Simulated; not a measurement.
Reaction (redistribution): `COB(C)O[SiH3]` + `[Cl][GaH][Cl]` → `CBOC` + `[SiH3][O][Ga]([Cl])[Cl]`

Isolated molecules relaxed with PBE0-D4/def2-TZVP; ΔE leaves out vibrations. CBS: MP2 limit from def2 TZ/QZ plus the TZ coupled-cluster correction, frozen cores. For Ga outer-core shells are correlated without core-valence functions, which leaves a few kJ/mol of doubt a bond. Scalar relativity is left out up to krypton. One conformer a species, not always the lowest.

```json
{"species": "`COB(C)O[SiH3]`", "CCSD(T)/CBS(def2) energy (Eh)": "-545.88432"}
{"species": "`[Cl][GaH][Cl]`", "CCSD(T)/CBS(def2) energy (Eh)": "-2844.19972"}
{"species": "`CBOC`", "CCSD(T)/CBS(def2) energy (Eh)": "-180.32625"}
{"species": "`[SiH3][O][Ga]([Cl])[Cl]`", "CCSD(T)/CBS(def2) energy (Eh)": "-3209.73195"}
```

(1) Work out ΔE.

Largest T1 diagnostic among the species: 0.012.

## Answers

(1) ΔE = (-180.32625) + (-3209.73195) − (-545.88432) − (-2844.19972) = 0.02584 Eh = +67.8 kJ/mol.

In def2-TZVPP, CCSD(T) changes the Hartree–Fock value by −3.3 kJ/mol (the triples alone add −0.8 kJ/mol) and MP2 changes it by −6.7 kJ/mol.

Wall times of runs on species here: PBE0-D4/def2-TZVP vibrational analysis (3 runs), 53 s to 2.7 min each. They ran on 2 to 4 threads of Arm Neoverse V1 (where recorded). Some shared hosts; development build.
